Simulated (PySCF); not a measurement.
## Rn³⁺ (radon, charge +3): PBE0 calculation

Configuration: [Xe] 4f14 5d10 6s2 6p3, high-spin 4S determinant. Calculation: PySCF 2.14, in aug-cc-pV5Z-PP with ECP60MDF; a scalar-relativistic core potential.

- Total energy: -286.4959 hartree
- One-electron energy: -471.1640 hartree
- Hartree (Coulomb) energy: 204.4155 hartree
- Exchange-correlation energy: -19.7474 hartree
- ⟨S²⟩: 3.7512
- ⟨L²⟩: 0.000
- Sum of ⟨r⟩: 27.78 bohr
- Sum of ⟨r²⟩: 42.15 bohr²
- Time after the integrals: about 8 core-seconds

| shell | electrons | mean orbital energy (hartree) | rms radius, mean of both spins (bohr) |
| --- | --- | --- | --- |
| 5s α | 1 | -8.72846 | 0.825 |
| 5s β | 1 | -8.70944 | 0.825 |
| 5p α | 3 | -6.09413 | 0.931 |
| 5p β | 3 | -6.07809 | 0.931 |
| 5d α | 5 | -2.95202 | 1.15 |
| 5d β | 5 | -2.92961 | 1.15 |
| 6s α | 1 | -1.99325 | 1.88 |
| 6s β | 1 | -1.85924 | 1.88 |
| 6p α | 3 | -1.36719 | 2.27 |

Energies and moments cover only the electrons outside the core potential. Spin-orbit coupling, which splits the p, d and f shells strongly at this Z, is absent. Spin-orbit coupling is strong in this species (close to jj coupling), so the high-spin LS determinant is a model state, not a physical level.
